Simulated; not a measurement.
Tl, charge -1, singlet (a state made from the parent by changing its charge) (core potentials on Tl) (a gas-phase anion, which may not be bound at this level); B3LYP/def2-SV(P).

Here is a job for the program.
Input:
```yaml
crystal:
  periodic: [false, false, false]
  atoms:
    - {symbol: Tl, position_ang: [0.00000000, 0.00000000, 0.00000000]}
basis:
  gaussian:
    orbitals: def2-SV_P_.json
hamiltonian:
  xc: b3lyp
total_charge: -1
```
The basis file holds def2-SV(P) in the JSON format of the Basis Set Exchange.

Output, abridged:

```
Functional definition: B3LYP
153 factors; integrals over basis functions are off by at most 7.2e-5 eV
mean field evaluation 1: about -4694.3072 eV, gradient 1.6e1 eV
mean field evaluation 2: about -4694.5925 eV, gradient 1.2e1 eV
mean field evaluation 4: about -4695.0296 eV, gradient 1.8e-1 eV
mean field evaluation 8: about -4695.0300 eV, gradient 8.4e-4 eV
mean field evaluation 16: about -4695.0300 eV, gradient 1.1e-5 eV
mean field evaluation 32: about -4695.0300 eV, gradient 2.1e-4 eV
mean field -4695.02997773 eV, -172.5391692761 hartree, gradient 3.3e-5 eV, S^2 0.000000; 3 other end points of the search recorded, 0 dependent functions left out
reference -4695.03011852 eV, -172.5391744498 hartree; 11, 11 occupied and 15, 15 virtual orbitals, 153 factors
Total energy: -4695.03011852 eV, -172.5391744498 hartree
```
